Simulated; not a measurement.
A set of 12 reactions (ligand exchange), with CCSD(T)/CBS values in kJ/mol:

```json
{"reaction": "`OC1N[B]1[GeH3]` + `BO` → `B[O][GeH3]` + `OC1BN1`", "ΔE": "-10.2"}
{"reaction": "`[OH][AlH][S]BF` + `OCF` → `[OH][AlH][O]CF` + `FBS`", "ΔE": "-13.9"}
{"reaction": "`Cl[SiH2]B1CN1` + `[NH2][GeH3]` → `Cl[SiH2][NH][GeH3]` + `B1CN1`", "ΔE": "-81.0"}
{"reaction": "`F[Si]([SiH3])(Cl)Cl` + `[OH][Ge][OH]` → `[OH][Ge][O][SiH3]` + `F[SiH](Cl)Cl`", "ΔE": "-108.8"}
{"reaction": "`F[SiH2][CH2][AlH2]` + `B[SiH2]N` → `B[SiH2]N[SiH2]F` + `[CH3][AlH2]`", "ΔE": "-54.1"}
{"reaction": "`Cl[SiH2]B1CN1` + `CC=N` → `C/C=N\\[SiH2]Cl` + `B1CN1`", "ΔE": "-50.1"}
{"reaction": "`BNBNC` + H–F → `BF` + `CNBN`", "ΔE": "-17.7"}
{"reaction": "`BCB(C)O` + `O[SiH]([SiH3])Cl` → `BO[SiH]([SiH3])Cl` + `CB(C)O`", "ΔE": "-116.4"}
{"reaction": "`C[NH][InH][F]` + H₂Se → `[F][InH][SeH]` + CH₃NH₂", "ΔE": "-96.4"}
{"reaction": "`O[SiH](O)N[SiH2]F` + HBr → `O[SiH](O)Br` + `N[SiH2]F`", "ΔE": "-28.5"}
{"reaction": "`OC(F)[SiH2][SiH3]` + NH₃ → `N[SiH2][SiH3]` + `OCF`", "ΔE": "-67.1"}
{"reaction": "`C=[C]([AlH2])BO` + NH₃ → `NBO` + `C=[CH][AlH2]`", "ΔE": "-98.5"}
```

Program: an electronic-structure code. Geometries: PBE0-D4/def2-TZVP. ΔE: electronic, gas phase. CCSD(T)/CBS is the MP2 limit (def2-TZVPP, def2-QZVPP) plus CCSD(T) − MP2 in def2-TZVPP, frozen cores. This one scheme is used for every species. Functionals use def2-TZVPP. B3LYP here is the variant with VWN-RPA as its local correlation; programs differ in this. def2 core potentials past Kr. For Br, Ge, In, Se outer-core shells are correlated without core-valence functions, which leaves a few kJ/mol of doubt a bond. Scalar relativity is left out up to krypton. Each species was taken in one conformer, which may not be the lowest. Close contacts that the SMILES don't draw, and that count in the energies: F···Al 2.04 Å in `[OH][AlH][S]BF`.

(1) Give the mean, mean absolute and largest difference (level minus CCSD(T)/CBS, kJ/mol) for: r2SCAN-D4, PBE0-D4, B3LYP-D4, B2PLYP, PBE, r2SCAN, B3LYP, HF/def2-TZVPP, SCS-MP2/def2-TZVPP, CCSD/def2-TZVPP, CCSD(T)/def2-TZVPP, HF/def2-QZVPP, MP2/def2-QZVPP, SCS-MP2/def2-QZVPP. (An estimate is asked.)

The largest T1 diagnostic in the set is 0.016, for `C[NH][InH][F]` (customary mark 0.02).

CCSD(T)/CBS is a level of theory with its own doubt, and the functionals carry their triple-zeta basis error, so these figures describe this set and don't rank the functionals.

Results:

(1) The program gave:
```tsv
level	mean	mean absolute	largest
r2SCAN-D4	-1.1	4.0	-8.7
PBE0-D4	2.6	5.7	18.9
B3LYP-D4	-3.7	4.9	-15.1
B2PLYP	-5.2	5.5	-13.0
PBE	4.5	9.0	26.7
r2SCAN	-1.5	4.2	-10.3
B3LYP	-5.4	7.4	-18.5
HF/def2-TZVPP	-15.8	17.8	-29.3
SCS-MP2/def2-TZVPP	-4.8	5.5	-14.4
CCSD/def2-TZVPP	-2.3	4.0	-9.1
CCSD(T)/def2-TZVPP	-0.4	2.6	6.0
HF/def2-QZVPP	-16.4	18.4	-29.8
MP2/def2-QZVPP	-2.9	3.3	-8.8
SCS-MP2/def2-QZVPP	-4.8	5.1	-13.2
```

Wall-clock times of runs on species here (2 to 13 atoms): PBE0-D4/def2-TZVPP single point (44 runs), 0.15 to 14 s each on 2 to 4 threads, plus one NVIDIA H100 GPU for one of the runs; B3LYP-D4/def2-TZVPP single point (44 runs), 0.25 to 13 s each on 2 to 4 threads, plus one NVIDIA H100 GPU for one of the runs; CCSD(T)/def2-QZVPP single point (12 runs), 0.75 s to 8.6 min each on 2 threads, plus one NVIDIA H100 GPU for 3 of the runs; MP2/def2-QZVPP single point (32 runs), 4.3 to 32 s each on 2 to 4 threads, plus one NVIDIA H100 GPU for one of the runs; CCSD(T)/def2-TZVPP single point (44 runs), 0.25 s to 3.7 min each on 2 to 4 threads, plus one NVIDIA H100 GPU for 3 of the runs; PBE0-D4/def2-TZVP vibrational analysis (38 runs), 1.2 s to 3.3 min each on 2 to 4 threads. They ran on various AMD EPYC, Arm Neoverse and Intel Xeon processors (where recorded). Some hosts and some GPUs were shared with other jobs. The program was a development build.
